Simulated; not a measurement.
Born–Oppenheimer molecular dynamics of CH7AlFNS (12 atoms, charge 0, multiplicity 1). It starts from a rough guess of a transition structure, not a stationary point.

These are results of UKS B3LYP-D4/6-31G, not measurements.

```json
{"ensemble": "NVE (velocity Verlet)", "time step": "0.5 fs", "steps asked": "150", "starting velocities drawn for": "300 K", "seed": "435834"}
```

Frames 1 fs apart, positions in Å, forces in eV/Å.

Velocities at 40.0 fs (Å/ps):

```
Al 1.28 1.51 -9.13
S -0.68 -2.01 -3.17
C 3.34 8.32 1.87
F 1.18 -5.51 2.90
H 9.34 -5.18 72.82
N -2.24 0.39 10.32
H -22.53 5.43 -12.76
H -12.05 -13.65 8.09
H 18.55 39.84 19.70
H 12.58 10.73 6.67
H -31.04 9.77 22.14
H -18.13 -24.06 8.25
```

```xyz
12
Properties=species:S:1:pos:R:3:forces:R:3 time_fs=40.0 energy_less_start_eV=-0.532 T=719
Al -0.284 0.307 -0.274 -0.75 -2.12 0.81
S 1.660 0.319 -1.294 1.44 -0.84 0.04
C -1.082 -1.482 -0.422 1.06 -0.21 -0.57
F -1.375 1.526 -0.614 -0.84 1.55 -0.21
H 1.239 1.046 1.226 7.77 2.66 -3.49
N 0.469 0.791 1.597 -5.29 -3.95 2.20
H 1.552 1.420 -2.015 0.05 1.26 -0.84
H -0.639 -1.974 -1.356 -0.81 0.44 1.28
H -1.062 -2.149 0.432 0.68 -0.46 0.29
H -2.132 -1.310 -0.505 -1.15 0.14 -0.78
H 0.105 1.548 2.082 -1.51 1.66 1.28
H 0.706 0.022 2.225 -0.64 -0.13 -0.01
12
Properties=species:S:1:pos:R:3:forces:R:3 time_fs=41.0 energy_less_start_eV=-0.853 T=956
Al -0.283 0.308 -0.283 -0.44 -2.06 0.99
S 1.659 0.316 -1.297 1.46 -0.34 -0.30
C -1.078 -1.474 -0.420 1.01 -0.19 -0.44
F -1.374 1.521 -0.611 -0.99 1.72 -0.25
H 1.286 1.054 1.283 5.63 2.04 -2.24
N 0.465 0.790 1.609 -3.92 -2.41 1.88
H 1.530 1.431 -2.032 0.10 0.78 -0.54
H -0.655 -1.986 -1.342 -0.66 0.39 1.13
H -1.040 -2.111 0.453 0.60 -0.54 0.31
H -2.125 -1.298 -0.502 -1.26 0.10 -0.71
H 0.067 1.565 2.110 -0.74 0.25 0.39
H 0.685 -0.002 2.233 -0.81 0.25 -0.20
12
Properties=species:S:1:pos:R:3:forces:R:3 time_fs=42.0 energy_less_start_eV=-1.206 T=1224
Al -0.282 0.309 -0.291 -0.15 -1.93 1.15
S 1.659 0.314 -1.300 1.46 0.28 -0.74
C -1.073 -1.466 -0.419 0.41 -0.09 0.07
F -1.374 1.517 -0.608 -1.11 1.85 -0.29
H 1.384 1.080 1.319 0.44 0.43 -0.25
N 0.459 0.788 1.621 0.20 0.08 0.65
H 1.508 1.450 -2.053 0.17 0.17 -0.13
H -0.677 -1.993 -1.317 -0.36 0.17 0.67
H -1.013 -2.079 0.477 0.45 -0.45 0.13
H -2.130 -1.286 -0.506 -0.87 -0.01 -0.53
H 0.023 1.583 2.140 0.12 -1.00 -0.45
H 0.656 -0.024 2.239 -0.78 0.50 -0.28
12
Properties=species:S:1:pos:R:3:forces:R:3 time_fs=43.0 energy_less_start_eV=-1.036 T=1098
Al -0.281 0.308 -0.300 0.09 -1.74 1.27
S 1.660 0.312 -1.304 1.43 0.84 -1.13
C -1.068 -1.458 -0.417 -0.50 0.10 0.87
F -1.374 1.514 -0.606 -1.19 1.94 -0.30
H 1.488 1.111 1.351 -2.69 -0.57 0.61
N 0.452 0.785 1.634 2.37 1.58 0.13
H 1.489 1.470 -2.076 0.25 -0.38 0.24
H -0.703 -2.000 -1.286 0.04 -0.21 -0.02
H -0.981 -2.051 0.502 0.24 -0.28 -0.17
H -2.143 -1.274 -0.515 -0.21 -0.17 -0.28
H -0.021 1.593 2.167 0.76 -1.69 -0.96
H 0.619 -0.041 2.243 -0.60 0.58 -0.26
12
Properties=species:S:1:pos:R:3:forces:R:3 time_fs=44.0 energy_less_start_eV=-0.674 T=822
Al -0.280 0.307 -0.307 0.28 -1.53 1.33
S 1.661 0.310 -1.308 1.40 1.25 -1.41
C -1.064 -1.450 -0.415 -1.34 0.32 1.67
F -1.375 1.512 -0.603 -1.23 1.99 -0.31
H 1.567 1.137 1.389 -3.99 -1.04 0.81
N 0.447 0.784 1.647 2.98 2.18 -0.08
H 1.471 1.486 -2.097 0.32 -0.78 0.51
H -0.728 -2.008 -1.256 0.43 -0.64 -0.73
H -0.947 -2.025 0.526 0.00 -0.10 -0.46
H -2.158 -1.263 -0.526 0.42 -0.31 -0.01
H -0.057 1.586 2.185 1.09 -1.84 -1.15
H 0.577 -0.053 2.244 -0.37 0.50 -0.16
12
Properties=species:S:1:pos:R:3:forces:R:3 time_fs=45.0 energy_less_start_eV=-0.445 T=647
Al -0.279 0.306 -0.315 0.43 -1.30 1.32
S 1.662 0.309 -1.312 1.37 1.48 -1.56
C -1.060 -1.442 -0.412 -1.83 0.36 2.06
F -1.376 1.510 -0.601 -1.23 1.99 -0.30
H 1.608 1.153 1.435 -4.45 -1.25 0.77
N 0.444 0.784 1.660 3.12 2.20 -0.33
H 1.457 1.495 -2.113 0.37 -1.00 0.67
H -0.749 -2.023 -1.232 0.65 -0.87 -1.11
H -0.913 -2.001 0.545 -0.23 0.00 -0.65
H -2.170 -1.256 -0.538 0.84 -0.39 0.24
H -0.083 1.562 2.192 1.10 -1.52 -1.07
H 0.531 -0.060 2.243 -0.14 0.30 -0.05
12
Properties=species:S:1:pos:R:3:forces:R:3 time_fs=46.0 energy_less_start_eV=-0.475 T=669
Al -0.278 0.304 -0.322 0.53 -1.05 1.27
S 1.664 0.308 -1.317 1.34 1.54 -1.60
C -1.058 -1.433 -0.407 -1.86 0.03 1.80
F -1.378 1.510 -0.599 -1.19 1.94 -0.27
H 1.608 1.157 1.488 -4.51 -1.32 0.66
N 0.443 0.785 1.672 3.28 1.66 -0.70
H 1.446 1.495 -2.122 0.39 -1.06 0.71
H -0.763 -2.045 -1.218 0.65 -0.69 -0.93
H -0.881 -1.976 0.558 -0.42 0.02 -0.69
H -2.173 -1.252 -0.547 0.98 -0.42 0.44
H -0.099 1.524 2.189 0.74 -0.72 -0.69
H 0.484 -0.064 2.242 0.07 0.06 0.02
12
Properties=species:S:1:pos:R:3:forces:R:3 time_fs=47.0 energy_less_start_eV=-0.713 T=851
Al -0.276 0.302 -0.328 0.61 -0.78 1.17
S 1.666 0.307 -1.322 1.31 1.44 -1.52
C -1.058 -1.424 -0.401 -1.53 -0.60 1.04
F -1.381 1.511 -0.597 -1.12 1.85 -0.24
H 1.564 1.149 1.547 -4.08 -1.24 0.46
N 0.444 0.788 1.685 3.40 0.52 -1.13
H 1.439 1.485 -2.125 0.39 -0.95 0.63
H -0.772 -2.074 -1.213 0.51 -0.17 -0.35
H -0.854 -1.952 0.565 -0.55 -0.05 -0.57
H -2.167 -1.252 -0.552 0.84 -0.40 0.57
H -0.108 1.479 2.180 -0.02 0.48 -0.06
H 0.438 -0.068 2.241 0.24 -0.11 0.00
12
Properties=species:S:1:pos:R:3:forces:R:3 time_fs=48.0 energy_less_start_eV=-0.985 T=1057
Al -0.275 0.299 -0.334 0.65 -0.49 1.05
S 1.668 0.307 -1.328 1.31 1.18 -1.32
C -1.059 -1.416 -0.393 -0.96 -1.28 0.18
F -1.384 1.512 -0.595 -1.01 1.73 -0.19
H 1.482 1.129 1.610 -2.42 -0.77 0.13
N 0.448 0.791 1.696 2.50 -1.10 -1.33
H 1.436 1.465 -2.122 0.36 -0.68 0.44
H -0.776 -2.105 -1.211 0.33 0.44 0.28
H -0.831 -1.927 0.566 -0.61 -0.20 -0.32
H -2.153 -1.256 -0.552 0.43 -0.33 0.62
H -0.117 1.439 2.170 -0.96 1.65 0.59
H 0.394 -0.072 2.240 0.38 -0.15 -0.12
12
Properties=species:S:1:pos:R:3:forces:R:3 time_fs=49.0 energy_less_start_eV=-0.971 T=1041
Al -0.273 0.296 -0.340 0.68 -0.20 0.93
S 1.671 0.307 -1.334 1.32 0.74 -0.99
C -1.060 -1.409 -0.386 -0.29 -1.82 -0.51
F -1.387 1.515 -0.593 -0.88 1.57 -0.15
H 1.378 1.102 1.675 2.00 0.62 -0.24
N 0.453 0.793 1.706 -1.61 -3.01 -0.99
H 1.437 1.439 -2.115 0.29 -0.23 0.13
H -0.777 -2.131 -1.207 0.20 0.93 0.72
H -0.814 -1.905 0.564 -0.61 -0.38 0.02
H -2.135 -1.263 -0.545 -0.18 -0.23 0.59
H -0.136 1.415 2.165 -1.42 2.08 0.76
H 0.354 -0.078 2.238 0.50 -0.07 -0.27
12
Properties=species:S:1:pos:R:3:forces:R:3 time_fs=50.0 energy_less_start_eV=-0.468 T=665
Al -0.271 0.294 -0.345 0.68 0.11 0.83
S 1.674 0.307 -1.340 1.37 0.18 -0.58
C -1.062 -1.403 -0.379 0.34 -2.13 -0.90
F -1.392 1.518 -0.592 -0.72 1.39 -0.10
H 1.295 1.082 1.738 8.53 2.81 -0.10
N 0.457 0.793 1.716 -8.71 -4.77 -0.60
H 1.440 1.411 -2.106 0.19 0.34 -0.27
H -0.776 -2.149 -1.196 0.13 1.19 0.90
H -0.803 -1.887 0.562 -0.56 -0.54 0.36
H -2.119 -1.272 -0.534 -0.85 -0.13 0.52
H -0.167 1.409 2.167 -0.98 1.54 0.29
H 0.318 -0.085 2.234 0.59 0.01 -0.35
12
Properties=species:S:1:pos:R:3:forces:R:3 time_fs=51.0 energy_less_start_eV=-0.459 T=658
Al -0.268 0.291 -0.350 0.64 0.41 0.78
S 1.678 0.308 -1.347 1.43 -0.40 -0.15
C -1.063 -1.399 -0.372 0.71 -2.22 -0.94
F -1.396 1.522 -0.590 -0.55 1.20 -0.06
H 1.290 1.087 1.800 8.34 2.79 0.34
N 0.456 0.790 1.726 -9.55 -3.81 -0.54
H 1.444 1.387 -2.100 0.08 0.92 -0.69
H -0.773 -2.155 -1.177 0.12 1.21 0.81
H -0.797 -1.873 0.564 -0.49 -0.63 0.59
H -2.111 -1.282 -0.517 -1.29 -0.05 0.43
H -0.207 1.418 2.172 -0.06 0.62 -0.34
H 0.288 -0.091 2.226 0.63 -0.03 -0.25
```

Of the whole run (75 fs, mean temperature of the second half 866 K): The conserved energy stayed within 1.4 meV per atom of its start (net change 0.097 meV per atom), so the integration is sound. The system heated up, since it started high on the potential surface and ran downhill. A run of 0.075 ps of so small a system gives no equilibrium averages. The orbitals stay closed-shell, which can raise the energy where a bond breaks towards radicals; this wasn't checked here. Limits of this set-up: no polarisation functions.

The run took 16 min on 1 thread of Arm Neoverse V1, with other jobs on the host, peak memory 0.23 GiB.
